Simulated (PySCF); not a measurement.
Values are calculated unless marked as measured or tabulated.
CH7FGeNSi

CH7FGeNSi is a small molecule (built as: Ge site whose three back bonds go to NHSiH3, F, H; end group CH2), neutral, doublet. The structure, one conformer, was relaxed in the gas phase by PBE0-D3(BJ)/def2-SVP. No frequency run checks that it is a minimum.

SMILES: [CH2][GeH]([F])[NH][SiH3]

| atom | x (Å) | y (Å) | z (Å) |
| --- | --- | --- | --- |
| Ge1 | 0.842 | 0.703 | -0.058 |
| N2 | -0.460 | -0.554 | -0.204 |
| Si3 | -2.169 | -0.354 | 0.067 |
| F4 | 1.033 | 1.547 | -1.581 |
| C5 | 2.528 | -0.132 | 0.269 |
| H6 | 0.373 | 1.771 | 0.936 |
| H7 | -0.162 | -1.408 | -0.668 |
| H8 | -2.337 | 0.903 | 0.854 |
| H9 | -2.967 | -0.244 | -1.195 |
| H10 | -2.718 | -1.510 | 0.843 |
| H11 | 2.619 | -1.026 | 0.894 |
| H12 | 3.456 | 0.277 | -0.141 |

EPR values by unrestricted B3LYP, IGLO-III on C F N Si, def2-TZVP-core on Ge, pcH-1 on H (-core: s and p functions uncontracted, three tight s functions added).

**Question.** Predict g and the largest hyperfine couplings. Where does the spin sit?

**Answer.** g = 2.0001, 2.0025, 2.0035. The spin sits on C5 (108 %, bonded to 1 Ge + 2 H) by Mulliken populations.
| atom | isotope | isotropic (MHz) | dipolar, principal values (MHz) |
| --- | --- | --- | --- |
| C5 | 13C | 82.9 | -76.6, -75.6, 152.1 |
| H11 | 1H | -59.8 | -37.0, -0.9, 38.0 |
| H12 | 1H | -59.8 | -36.9, -1.1, 38.0 |
| H6 | 1H | 43.0 | -2.8, -2.0, 4.8 |
| F4 | 19F | 16.4 | -11.1, -8.9, 19.9 |
| Ge1 | 73Ge | 23.6 | -1.2, -0.4, 1.6 |

**Question.** How do the isotropic couplings move with BHandHLYP?

**Answer.** C5 82.9 to 105.5 MHz, H11 -59.8 to -69.2 MHz, H12 -59.8 to -69.1 MHz, H6 43.0 to 39.6 MHz.

Hyperfine couplings lack scalar relativity, which matters from Cu on.

Cost: of two timed runs behind this (inputs of 12 atoms), the shorter took 2.6 min of wall time and the longer 3 min, on one thread of Arm Neoverse V1. The hosts were shared with other jobs.
